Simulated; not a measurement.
Values are calculated unless marked as measured or tabulated.
Hf I, 72 electrons, occupied as [Xe] 4f14 5d1 6s2 6p1 (not the ground configuration).

Code: a radial shooting solver on a logarithmic mesh with Libxc functionals. Model: Dirac Kohn-Sham, OLYP, spin-unpolarised, spherical densities, finite nucleus; open shells are shared between the two j in proportion to 2j + 1; Fermi nuclear charge, rms radius 5.347 fm.

Energy parts (hartree):
| part | energy |
|---|---|
| total | -15100.9981 |
| kinetic | 16884.7277 |
| electron-nucleus | -37592.4864 |
| Hartree | 5921.9580 |
| exchange-correlation | -315.1974 |

Orbitals (lengths in bohr, moments of r in powers of bohr; r(max) is where P^2 peaks; r(90%) holds 90 % of the orbital's charge):
| orbital | occ. | eigenvalue (hartree) | r(90%) | r(max) | <r> | <r^2> |
|---|---|---|---|---|---|---|
| 1s1/2 | 2 | -2395.177 | 0.0345 | 0.01190 | 0.01899 | 0.0004953 |
| 2s1/2 | 2 | -409.7167 | 0.125 | 0.06826 | 0.07978 | 0.007584 |
| 2p1/2 | 2 | -391.4186 | 0.110 | 0.05092 | 0.06612 | 0.005432 |
| 2p3/2 | 4 | -347.6313 | 0.120 | 0.05754 | 0.07384 | 0.006638 |
| 3s1/2 | 2 | -93.48011 | 0.306 | 0.1924 | 0.2082 | 0.04967 |
| 3p1/2 | 2 | -85.35155 | 0.298 | 0.1803 | 0.1980 | 0.04569 |
| 3p3/2 | 4 | -75.96266 | 0.318 | 0.1940 | 0.2124 | 0.05235 |
| 3d3/2 | 4 | -62.19085 | 0.290 | 0.1523 | 0.1862 | 0.04075 |
| 3d5/2 | 6 | -60.13991 | 0.296 | 0.1561 | 0.1907 | 0.04258 |
| 4s1/2 | 2 | -18.93609 | 0.673 | 0.4377 | 0.4681 | 0.2476 |
| 4p1/2 | 2 | -15.60238 | 0.691 | 0.4381 | 0.4744 | 0.2565 |
| 4p3/2 | 4 | -13.45119 | 0.738 | 0.4672 | 0.5073 | 0.2931 |
| 4d3/2 | 4 | -7.96762 | 0.794 | 0.4656 | 0.5281 | 0.3239 |
| 4d5/2 | 6 | -7.57307 | 0.811 | 0.4750 | 0.5396 | 0.3381 |
| 5s1/2 | 2 | -2.59295 | 1.63 | 1.016 | 1.131 | 1.439 |
| 5p1/2 | 2 | -1.64286 | 1.84 | 1.097 | 1.256 | 1.789 |
| 5p3/2 | 4 | -1.35094 | 1.99 | 1.183 | 1.361 | 2.103 |
| 4f5/2 | 6 | -0.79898 | 1.13 | 0.4512 | 0.6663 | 0.5719 |
| 4f7/2 | 8 | -0.73432 | 1.15 | 0.4565 | 0.6786 | 0.5952 |
| 6s1/2 | 2 | -0.23072 | 4.82 | 2.830 | 3.283 | 12.23 |
| 5d3/2 | 0.4 | -0.18867 | 3.53 | 1.585 | 2.189 | 5.833 |
| 5d5/2 | 0.6 | -0.16823 | 3.69 | 1.634 | 2.282 | 6.360 |
| 6p1/2 | 0.333333 | -0.08923 | 6.73 | 3.526 | 4.392 | 22.52 |
| 6p3/2 | 0.666667 | -0.07121 | 7.58 | 3.812 | 4.883 | 28.01 |

The highest occupied level is 6p3/2 at -1.938 eV. The density falls to 0.001 e/bohr^3 at r = 5.20 bohr.

Cost: the calculation behind this took 0.2 s of wall time on one thread (processor not recorded).
